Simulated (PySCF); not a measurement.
NICS in isomers of C6H10NOPS.

Definitions: NICS(0) = −σiso at the ring centroid; NICS(1) = −σiso and NICS(1)zz = −σzz at ±1 Å along the ring normal z. Level: GIAO PBE0/pcSseg-1 (PySCF, non-relativistic, gas phase) on the GFN2-xTB geometries, one conformer each. Atom numbers follow the mapped SMILES.

Task: Order these rings by mean NICS(1)zz, lowest (most negative) first (ppm).
A. ring C3–P4–C5–C6–S10 in `[CH3:1][O:2][c:3]1[p:4][cH:5][c:6]([N:7]([CH3:8])[CH3:9])[s:10]1`
B. ring C3–C4–O5–C6–P10 in `[CH3:1][S:2][c:3]1[cH:4][o:5][c:6]([N:7]([CH3:8])[CH3:9])[p:10]1`
C. ring P4–C6–C7–S8–C9–C10 in `[N:1]#[C:2][CH2:3][P:4]1(=[O:5])[CH2:6][CH2:7][S:8][CH2:9][CH2:10]1`

Result: B (-17.4), A (-15.3), C (5.0).

```json
{"SMILES": "CSc1coc(N(C)C)p1", "ring": "5-membered ring with O and P; formal bonds all aromatic", "NICS(0)": "-9.8", "NICS(1)": "-8.3", "NICS(1)zz": "-17.4", "HOMA": "0.28", "rms pucker (Å)": "0.01", "ring atoms with four or more neighbours": "0"}
{"SMILES": "COc1pcc(N(C)C)s1", "ring": "5-membered ring with P and S; formal bonds all aromatic", "NICS(0)": "-9.8", "NICS(1)": "-8.2", "NICS(1)zz": "-15.3", "HOMA": "0.67", "rms pucker (Å)": "0.01", "ring atoms with four or more neighbours": "0"}
{"SMILES": "N#CCP1(=O)CCSCC1", "ring": "6-membered ring with P and S; formal bonds all single", "NICS(0)": "-2.4", "NICS(1)": "-1.9", "NICS(1)zz": "5.0", "HOMA": "–", "rms pucker (Å)": "0.32", "ring atoms with four or more neighbours": "5"}
```

NICS(0) ties some rings at the printed digit and otherwise keeps the order. The isotropic NICS(1) gives the same order. HOMA uses Krygowski's 1993 parameters; it is left out where a ring has a four-coordinate atom, a triple bond, no multiple bond or a kind of bond without parameters. NICS(1) and NICS(1)zz are means over the two faces.

Run times: 3 timed runs behind this (PBE0/pcSseg-1 NMR shielding; inputs of 20 atoms) took 44 s to 2.3 min of wall time each, on one thread of Arm Neoverse V2 or Intel Xeon Gold 6455B (where recorded). Some hosts were shared with other jobs.
